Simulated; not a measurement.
**Reading a saddle point**

A first-order saddle point of CH5ClO2Si, singlet, PBE0-D4/def2-TZVP, with one imaginary mode of 637i cm⁻¹:

```xyz
10
angstrom
Si -0.3080 0.7559 0.2318
O 1.3969 0.1397 0.6158
O -1.0920 0.1851 -1.0700
C -0.6887 -1.0710 -0.3588
H 0.9312 -0.7587 0.3305
H -0.9770 0.9387 1.5254
Cl 0.3574 2.6618 -0.2937
H 2.1156 0.4552 0.0496
H -1.5622 -1.5862 0.0414
H -0.1732 -1.7204 -1.0721
```

Program: an electronic-structure code. Basis: def2-TZVPP and def2-QZVPP. Cores are frozen in the correlated methods. Extrapolation: Hartree–Fock as exp(−7.88 √X), correlation as X^−2.97.

(1) Which contacts change along the imaginary mode, and what lies on either side? (A judgement: the text doesn't fix the answer.)

(2) Which side is lower, and how far does the saddle lie above each? (To be estimated.)

The T1 diagnostic stays at or below 0.013.

Answers

(1) Computed: The step is CH₅ClO₂Si ([CH3][O][SiH]([OH])[Cl]) → CH₃ClOSi ([Cl][SiH]1[CH2][O]1) + H₂O, with the molecules in contact on both sides. Shortening one way: Si1–C4, O2–H5; lengthening the same way: Si1–O2, C4–H5.
```tsv
pair	one side (Å)	saddle (Å)	other side (Å)
Si1–C4	2.68	1.96	1.80
O2–H5	3.15	1.05	0.96
Si1–O2	1.63	1.85	2.44
C4–H5	1.09	1.79	3.12
```

(2) The calculation gives: The side with Si1–O2, C4–H5 short is lower by 2.920 eV; the saddle lies 3.526 eV above it and 0.606 eV above the other (CCSD(T) at an estimated basis limit (MP2 extrapolated from triple and quadruple zeta, plus CCSD(T) − MP2 in triple zeta); electronic energies).

Labels in which every atom is bracketed show which atoms are joined, not bond orders.

For scale, one of the runs: CCSD(T)/def2-TZVPP, 247 basis functions, launched by `dft run in.yaml --threads 4 --pin off --events-out ev --progress --plain --max-ram 9574MiB`. Time: 2.6 min of wall clock on 4 CPU threads of an Arm Neoverse V1; the host was shared. Peak host memory: 5.1 GiB.
